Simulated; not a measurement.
Species: Mg III. Configuration: [Ne]. Method: scalar-relativistic Kohn-Sham, exchange-only LDA, spin-polarised, spherical densities, finite nucleus; Fermi nuclear charge, rms radius 3.057 fm; computed with a radial shooting solver on a logarithmic mesh with Libxc functionals.

Normalised radial functions P(r) = r R(r), r in bohr:

```
   r/bohr * 1s, o 2p, + 3s (the largest magnitude, 2.49, reaches the edge; | marks zero, & curves that meet)
 0.005305                             &   *
 0.005981                             &    *
 0.006744                             &    *
 0.007604                             &     *
 0.008642                             o+     *
 0.009744                             o+      *
  0.01099                             o+      *
  0.01239                             o+       *
  0.01397                             o+        *
  0.01575                             o+         *
  0.01775                             o+           *
  0.02002                             o+            *
  0.02257                             o+             *
  0.02545                             o+              *
  0.02892                             o+                *
  0.03261                             |&                 *
  0.03677                             |o+                  *
  0.04146                             |o+                   *
  0.04674                             |o+                    *
   0.0527                             |o+                     *
  0.05942                             |o+                       *
    0.067                             | &                       *
  0.07554                             | &                        *
  0.08517                             | +o                       *
  0.09603                             | +o                       *
   0.1091                             |+  o                     *
   0.1231                             |+  o                    *
   0.1387                             |+   o                  *
   0.1564                             +     o               *
   0.1764                             +      o            *
   0.1989                            +|       o        *
   0.2242                            +|        o    *
   0.2528                           + |         o *
    0.285                           + |        *o
   0.3214                          +  |      *   o
   0.3653                          +  |    *      o
   0.4118                          +  |  *        o
   0.4643                         +   | *          o
   0.5236                          +  |*          o
   0.5903                          +  |*          o
   0.6656                           + *          o
   0.7504                           + *          o
   0.8461                            +*         o
    0.954                             *+      o
    1.076                             * +    o
    1.213                             *   + o
    1.378                             *   o+
    1.554                             *  o  +
    1.752                             * o    +
    1.976                             * o    +
    2.228                             *o     +
    2.511                             *o     +
    2.832                             &      +
    3.193                             &     +
      3.6                             &    +
    4.059                             &  +
    4.613                             & +
    5.201                             & +
    5.864                             &+
    6.612                             &
    7.455                             &
    8.405                             &
```

1s: eigenvalue -1271.5 eV, 0 radial nodes, <r> = 0.131 bohr, 90 % of the charge inside 0.235 bohr. 2p: eigenvalue -64.917 eV, 0 radial nodes, <r> = 0.686 bohr, 90 % of the charge inside 1.17 bohr. 3s (empty): eigenvalue -17.201 eV, 2 radial nodes at r = 0.176, 0.889 bohr, <r> = 2.53 bohr, 90 % of the charge inside 3.81 bohr.

The run behind this needed 2.4 s of wall time on one thread (processor not recorded).
